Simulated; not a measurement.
Results of a calculation; reference values are marked as such.
Md4+, configuration [Rn] 5f11. Level of theory: non-relativistic Kohn-Sham, r2SCAN, spin-unpolarised, spherical densities, point nucleus; meta-GGA in the generalised Kohn-Sham scheme; relativity is left out, which matters for an element this heavy (a radial shooting solver on a logarithmic mesh with Libxc functionals).

Radial electron density D(r) = 4 pi r^2 rho(r):

r (bohr)  D(r) (e/bohr)
0.00185           22.08
0.002154          28.15
0.002487          35.10
0.002872          43.33
0.003317          52.84
0.003862          64.20
0.00446           75.97
0.005151          88.30
0.005948          100.5
0.006925          112.5
0.007997          121.8
0.009236          128.4
0.01067           131.5
0.01242           131.1
0.01434           128.1
0.01656           124.4
0.01913           122.9
0.02227           126.5
0.02572           136.5
0.0297            152.3
0.0343            170.5
0.03993           185.8
0.04611           191.3
0.05326           186.4
0.06151           175.3
0.0716            166.5
0.08269           168.6
0.0955            179.9
0.1103            189.7
0.1284            184.6
0.1483            163.5
0.1713            140.1
0.1978            131.5
0.2302            140.2
0.2659            146.6
0.3071            132.5
0.3546            99.44
0.4129            65.69
0.4768            51.64
0.5507            52.69
0.636             54.65
0.7404            48.09
0.855             36.31
0.9875            25.49
1.14              18.43
1.328             13.81
1.533             10.18
1.771             6.645
2.045             3.642
2.381             1.535
2.749            0.5286
3.175            0.1389
3.667           0.02697
4.269          0.003305
4.93          0.0003036

D(r) has 5 maxima, at r = 0.0113, 0.0461, 0.115, 0.262, 0.621 bohr, and minima at 0.0188, 0.0751, 0.196, 0.500 bohr, inside which lie 1.89, 11.41, 31.36, 62.02 electrons.

Run time: the run behind this needed 0.13 s on one thread (processor not recorded).
